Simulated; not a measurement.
# Abstraction of Cl: CHBrClF + InHCl → CHBrF + InHCl2

Species: CHBrClF (bromochlorofluoromethane) `FC(Cl)Br`, singlet; InHCl `[Cl][InH]`, doublet; CHBrF `F[CH]Br`, doublet; InHCl2 `[Cl][InH][Cl]`, singlet. A radical takes Cl: the energy is the difference in strength between the C–Cl bond broken and the In–Cl bond made.

Shapes, held fixed at every level: PBE0-D4/def2-TZVP. Programs: an electronic-structure code. The zero-point and thermal change to 298 K, harmonic and unscaled (PBE0-D4/def2-TZVP), is -1.9 kJ/mol.

(1) Estimate ΔH(298 K) of this reaction.

## Answers

(1) The highest level, CCSD(T)/def2-TZVPP, gives ΔH(298 K) = -50.3 kJ/mol; the levels span -59.5 to -43.0. The column of differences is taken from that level and isn't an error. No measured value is set beside it here. Open shells run unrestricted unless RO is named. For atoms past krypton def2 sets carry core potentials with scalar relativity. Relativity is left out for Br unless named. Correlated rows may include outer-core shells of Br, In, which these sets cover unevenly. Core time is wall time times threads, on shared x86 and Arm servers, and rough.

| level | kind | ΔH(298 K) (kJ/mol) | less CCSD(T)/def2-TZVPP | core time (sum over the molecules) |
| --- | --- | --- | --- | --- |
| B3LYP-D4/def2-TZVPP | global hybrid | -43.0 | +7.3 | 20 s |
| BHLYP-D4/def2-TZVPP | global hybrid | -59.5 | -9.2 | 16 s |
| PBE0-D4/def2-TZVPP | global hybrid | -45.7 | +4.6 | 15 s |
| MP2/def2-SVP | perturbation theory | -51.6 | -1.3 | – |
| MP2/def2-TZVPP | perturbation theory | -44.0 | +6.3 | – |
| CCSD(T)/def2-SVP | coupled cluster or CI | -55.2 | -4.9 | 18 s |
| CCSD(T)/def2-TZVPP | coupled cluster or CI | -50.3 | 0.0 | 3.6 min |

Wall time of the runs with 3 to 5 atoms in the input: PBE0-D4/def2-TZVPP single point (4 runs), 1.4 to 2.6 s each; BHLYP-D4/def2-TZVPP single point (4 runs), 1.8 to 2.5 s each; CCSD(T)/def2-SVP single point (4 runs), 0.85 to 3.8 s each; B3LYP-D4/def2-TZVPP single point (4 runs), 1.9 to 3.4 s each; CCSD(T)/def2-TZVPP single point (4 runs), 8.5 to 49 s each; PBE0-D4/def2-TZVP vibrational analysis (4 runs), 14 to 66 s each. They ran on 2 threads (processor not recorded). This isn't a like-for-like benchmark. The program was a development build.
